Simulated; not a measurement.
The numbers below are computed, except where a source is named.
Rg, 111 electrons, occupied as [Rn] 5f14 6d10 7s1 (a chosen configuration; the ground configuration is not known). Level of theory: non-relativistic Kohn-Sham, PBE, spin-polarised, spherical densities, point nucleus; open shells are filled with parallel spins first (spin-orbit coupling, left out, can overturn this in heavy ions); relativity is left out, which matters for an element this heavy (a radial shooting solver on a logarithmic mesh with Libxc functionals).

Unscreened Slater integrals over Kohn-Sham orbitals (eV). They are taken over the spin-up orbitals.

integral     value
F0(7s,7s)   6.7316
F0(7s,6d)   8.2694
G2(7s,6d)   1.4005
F0(7s,6p)   8.5504
G1(7s,6p)  0.40545
F0(7s,6s)   8.6042
G0(7s,6s)  0.24883
F0(6d,6d)   13.832
F2(6d,6d)   7.2313
F4(6d,6d)   4.8039
F0(6d,6p)   15.745
F2(6d,6p)   7.9439
G1(6d,6p)   9.5338
G3(6d,6p)   5.9565
F0(6d,6s)   16.169
G2(6d,6s)   6.7675
F0(6p,6p)   18.813
F2(6p,6p)   10.322
F0(6p,6s)   19.598
G1(6p,6s)   13.631
F0(6s,6s)   20.516

Run time: the run behind this took 0.55 s of wall time on one thread (processor not recorded).
